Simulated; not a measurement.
Reactions of BH7OSi2, SMILES `B[SiH2][SiH2]O`.

Program: an electronic-structure code. Geometries: PBE0-D4/def2-TZVP. ΔE: electronic, gas phase. CCSD(T)/CBS adds triple-zeta CCSD(T) − MP2 to the extrapolated MP2 energy (def2 sets, frozen cores). This one scheme is used for every species. Double bonds are as drawn, so ΔE can hold a change between cis and trans. Elements past krypton have def2 core potentials. For Ge, Sn outer-core shells are correlated without core-valence functions, which leaves a few kJ/mol of doubt a bond. Scalar relativity is left out up to krypton. Each species was taken in one conformer, which may not be the lowest. Close contacts that the SMILES don't draw, and that count in the energies: Cl···B 2.28 Å in `B[SiH2][SiH2]Cl`; Cl···B 2.10 Å in `B[SiH2][SiH2][SiH2]Cl`.

```tsv
reaction	MP2/CBS(def2) (kJ/mol)
`B[SiH2][SiH2]O` + `C=C=C=C` → `BC=C=C=C` + `O[SiH2][SiH3]`	-59
`B[SiH2][SiH2]O` + `C/N=[CH]\[GeH3]` → `B/C=N/C` + `O[SiH2][SiH2][GeH3]`	-73
`B[SiH2][SiH2]O` + `N=C(N)BCl` → `B[SiH2][SiH2]Cl` + `N=C(N)BO`	-56
`B[SiH2][SiH2]O` + `[NH2][GeH2][SiH2]Cl` → `B[SiH2][SiH2][SiH2]Cl` + `[NH2][GeH2][OH]`	21
`B[SiH2][SiH2]O` + HCl → `O[SiH2][SiH2]Cl` + BH₃	-113
`B[SiH2][SiH2]O` + H–F → `B[SiH2]F` + `O[SiH3]`	-126
`B[SiH2][SiH2]O` + `COB(F)S` → `BOB(F)S` + `C[SiH2][SiH2]O`	-233
`B[SiH2][SiH2]O` + `[CH3][AlH][CH2]F` → `B[SiH2][CH2][AlH][CH3]` + `O[SiH2]F`	-307
`B[SiH2][SiH2]O` + `O=COC[SiH3]` → `O=CO[SiH2][SiH2]O` + `BC[SiH3]`	-242
`B[SiH2][SiH2]O` + `C=[N][SnH2][CH3]` → `[CH3][SnH2][SiH2]O` + `B[SiH2]N=C`	-55
```

Question: Give the CCSD(T)/CBS values in the same order. (An estimate is asked.)

Answer: The calculation gave: -50, -69, -52, 27, -102, -121, -221, -287, -227, -50 kJ/mol.

Largest T1 diagnostic: 0.015, for `O=CO[SiH2][SiH2]O`.

Wall-clock times of runs on species here (2 to 15 atoms): PBE0-D4/def2-TZVP relaxation (31 runs), 0.65 s to 1.7 min each on 2 to 4 threads, plus one NVIDIA H100 GPU for 3 of the runs; PBE0-D4/def2-TZVP vibrational analysis (21 runs), 1.2 s to 4.8 min each on 2 to 4 threads. They ran on various AMD EPYC, Arm Neoverse and Intel Xeon processors (where recorded). Some hosts and some GPUs were shared, and the program was a development build.
